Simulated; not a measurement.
Starting geometry of a relaxation: [SiH2(Me)2]+ (intended: bonds 6 C–H, 2 C–Si, 2 H–Si), positions of Si1 and C2 exchanged.

```xyz
11

Si     1.4695     0.5942    -0.0335
C      0.0511    -0.5798    -0.4979
C     -1.5135    -0.0947     0.4624
H      0.4259    -1.9603    -0.1616
H     -0.2099    -0.4883    -1.9410
H      1.2274     1.6261    -0.2731
H      2.3789     0.3391    -0.5695
H      1.6926     0.5489     1.0290
H     -2.3425    -0.7514     0.2154
H     -1.8223     0.9217     0.2339
H     -1.3571    -0.1555     1.5360
```
Charge +1, spin multiplicity 2.

Method: PBE/def2-TZVP, unrestricted as run.

After 11 energy evaluations the energy has fallen by 12.61 eV and it rearranges. Against the start: Newly counted as bonds: C2–C3 (1.90 → 1.47 Å), C2–H4 (1.47 → 1.10 Å), C2–H5 (1.47 → 1.10 Å). The end point (Cs): minimum.

Final geometry:
```xyz
11

Si     1.5084     0.6363    -0.0126
C     -0.2143    -0.6153    -0.4324
C     -1.3557    -0.1499     0.3604
H      0.2870    -1.5486    -0.1324
H     -0.2064    -0.4062    -1.5134
H      0.9928     1.9637    -0.4324
H      2.4941    -0.0206    -0.9082
H      1.6641     0.4095     1.4464
H     -2.2015    -0.8434     0.0889
H     -1.7267     0.8487     0.0892
H     -1.2417    -0.2741     1.4466
```

Another start of this set ends 0.251 eV lower at this level (the intended structure, bonds 6 C–H, 2 C–Si, 2 H–Si; C2v). At the end point <S²> = 0.75. Bonds are judged by distance (1.2 times the sum of covalent radii, 1.32 for bridging hydrogen, 1.5 where pieces are held stiffly; atoms across a flat four-ring of two O, N, S or halogen bridges, and doubly bridged s-block atoms, are not joined).
